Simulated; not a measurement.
Correlation energies from several functionals, in hartree. Species: Ac2+ [Rn] 7s1; Ar7+ [Ne] 3s1. Calculated with a radial shooting solver on a logarithmic mesh with Libxc functionals: non-relativistic Kohn-Sham, PBE, spin-polarised, spherical densities, point nucleus. Every spin shell is full or empty, so the densities are truly spherical. Functionals are evaluated on that one density, not self-consistently.

functional     Ac2+      Ar7+
PW92        -9.2125   -1.0076
VWN5        -9.2489   -1.0126
Chachiyo    -9.1163  -0.99280
P86         -6.1158  -0.49436
PW91        -5.8345  -0.47775
OP (B88)    -4.6687  -0.47280
revTPSS     -5.4777  -0.43151
r2SCAN      -5.4966  -0.42551
B95         -6.7952  -0.53759

Timing: of two timed runs behind this, the shorter took 0.1 s of wall time and the longer 0.29 s, on one thread of Arm Neoverse V2. The hosts were shared, so the times are rough.
